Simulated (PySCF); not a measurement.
Several orderings of computed values.

All species are isolated and taken at one optimised geometry, non-relativistic unless stated; the electronic structure was computed with PySCF and density fitting.

Dipoles, sizes and rotational constants follow the conformer. The torsions of the flexible species, by atom-mapped SMILES:
- `[F:1][SiH2:2][NH:3][C@@H:4]1[CH2:5][CH2:6][C@H:7]1[CH2:8][SiH3:9]`: F1–Si2–N3–C4 176°, Si2–N3–C4–C5 149°, C6–C7–C8–Si9 -71°
- `[CH3:1][SiH:2]([CH3:3])[Si@@H:4]([CH3:5])[C@H:6]([F:7])[CH:8]=[O:9]`: C1–Si2–Si4–C5 162°, Si2–Si4–C6–F7 59°, Si4–C6–C8–O9 -72°
- `[N:1]#[C:2][Si@@H:3]([CH2:4][F:5])[CH:6]([F:7])[F:8]`: C2–Si3–C4–F5 -69°, C2–Si3–C6–F7 -134°
- `[CH3:1][C@@H:2]([F:3])[C@@H:4]1[CH2:5][CH2:6][Si@@H:7]1[NH:8][SiH3:9]`: C1–C2–C4–C5 176°, C6–Si7–N8–Si9 100°
- `[NH2:1][SiH:2]([NH2:3])[N:4]([SiH3:5])[SiH3:6]`: N1–Si2–N4–Si5 -27°, H–N1–Si2–N3 -46°, H–N1–Si2–N3 92°, H–N3–Si2–N1 -54°, H–N3–Si2–N1 173°
- `[CH3:1][SiH:2]([CH3:3])[SiH2:4][C@@H:5]([CH:6]=[O:7])[CH2:8][F:9]`: C1–Si2–Si4–C5 -86°, Si2–Si4–C5–C6 57°, Si4–C5–C6–O7 -69°, Si4–C5–C8–F9 175°
- `[CH3:1][O:2][CH2:3][C:4]1=[CH:5][C@@:6]2([SiH3:7])[CH:8]=[CH:9][C@@H:10]12`: C1–O2–C3–C4 -179°, O2–C3–C4–C5 125°

Question: Rank by smallest rotational constant, highest first (GFN2-xTB).
A. `C(F)[Si@@H](C(F)F)C#N`
B. `C[SiH](C)[Si@@H](C)[C@H](F)C=O`
C. `C[C@@H](F)[C@@H]1CC[Si@@H]1N[SiH3]`
D. `F[SiH2]N[C@@H]1CC[C@H]1C[SiH3]`
E. `N[SiH](N)N([SiH3])[SiH3]`

Answer: E (0.984 GHz), A (0.814 GHz), B (0.627 GHz), C (0.522 GHz), D (0.456 GHz).

Question: Rank by dipole moment, highest first (PBE0/pcSseg-1 at GFN2-xTB geometries).
A. `C[SiH](C)[Si@H]([C@@H](C=O)F)C`
B. `COCC1=C[C@@]2([SiH3])C=C[C@@H]12`
C. `C[C@@H](F)[C@@H]1CC[Si@@H]1N[SiH3]`
D. `C[SiH](C)[SiH2][C@@H](C=O)CF`

Answer: D (2.78 D), A (2.38 D), C (2.03 D), B (1.76 D).

Timing: 7 timed runs behind this (inputs of 12 to 23 atoms) took 38 s to 1.9 min of wall time each (median 99 s), on one thread of various Arm Neoverse and Intel Xeon processors. The hosts were shared, so the times are rough.
